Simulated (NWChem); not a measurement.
|  | SMILES | formula | geometry optimised at |
|---|---|---|---|
| A | N[Si@@H]([SiH3])Cl | Si2NH6Cl | B3LYP/6-31G* (spherical d) |
| B | C#C/C=C/[SiH3] | C4H6Si | B3LYP/6-31G* (spherical d) |
| C | C[O][Sn][CH3] | C2H6OSn, singlet | PBE0/def2-SVP |
| D | C[N]([W](=[S])([F])=[NH])C | C2H7FN2SW | PBE0/def2-SVP |

Problem. Rank by dipole moment, lowest first, as NWChem gives it at PBE0/def2-SVP; def2 core potentials past Kr. Flexible species stand in one conformer each, which need not be the lowest.

Solution. B (0.41 D), C (1.45 D), A (2.08 D), D (4.19 D)
